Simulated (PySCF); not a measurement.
## HfGeH6O3

HfGeH6O3 is a small molecule, neutral, singlet. The structure, one conformer, was relaxed in the gas phase by PBE0-D3(BJ)/def2-SVP. No frequency run checks that it is a minimum.

SMILES: [OH][Hf]([OH])([OH])[GeH3]

| atom | x (Å) | y (Å) | z (Å) |
| --- | --- | --- | --- |
| O1 | -0.041 | 2.155 | -0.707 |
| Hf2 | 0.524 | 0.326 | -0.569 |
| O3 | 2.263 | 0.096 | 0.207 |
| O4 | 0.212 | -0.731 | -2.140 |
| Ge5 | -1.193 | -0.756 | 1.306 |
| H6 | -0.325 | 3.045 | -0.905 |
| H7 | 3.147 | 0.107 | 0.569 |
| H8 | 0.189 | -1.273 | -2.926 |
| H9 | -1.095 | -0.090 | 2.703 |
| H10 | -2.688 | -0.641 | 0.908 |
| H11 | -0.960 | -2.268 | 1.564 |

Shieldings: GIAO PBE0/pcSseg-1, def2-SVP on Hf; none for Hf. Shifts are against computed references at the same level: H TMS (σ 31.27 ppm). Core levels by delta-SCF with SCAN, pcX-2 on the ionised atom and pcseg-1 elsewhere (x2c-SVPall past Kr), spin-free X2C; from the vacuum level, for chosen atoms.

(1) Give the NMR and core-level values of the distinct atoms.

(2) By CAM-B3LYP/def2-SVPD (TDDFT singlets, Tamm-Dancoff triplets, ionisation by delta-SCF), where does absorption start, and what does vertical ionisation take?

Results:

(1) 
| atoms | bonded to | σ (ppm) | δ (ppm) | core level (eV) |
| --- | --- | --- | --- | --- |
| O1 O3 O4 | 1 Hf + 1 H | 143.7 | - | 1s 537.92 |
| Ge5 | 1 Hf + 3 H | 1739.2 | - | - |
| H6 H7 H8 | 1 O | 28.36 | 2.91 | - |
| H9 H10 H11 | 1 Ge | 28.28 | 2.99 | - |

Values are those of this one static structure, with the three H of a rotating XH3 group averaged; atoms that internal rotation interchanges would show their mean in an NMR spectrum.

(2) The lowest singlet lies at 5.18 eV (f 0.023), the strongest of the first 6 at 6.56 eV (f 0.399), the lowest triplet at 4.38 eV; vertical ionisation takes 8.86 eV.

Shieldings and excitations lack spin-orbit coupling, which matters at and next to atoms heavier than Zn. Atoms past Kr carry effective core potentials, except in core-level runs.

Cost: 3 timed runs behind this (inputs of 11 atoms) took 8.3 to 41 s of wall time each, on one thread of Arm Neoverse V2. Among them: PBE0/pcSseg-1 Hf:def2-SVP NMR shielding, 15 s; TDDFT CAM-B3LYP/def2-SVPD, 41 s. This isn't a like-for-like benchmark. The hosts were shared, so the times are rough.
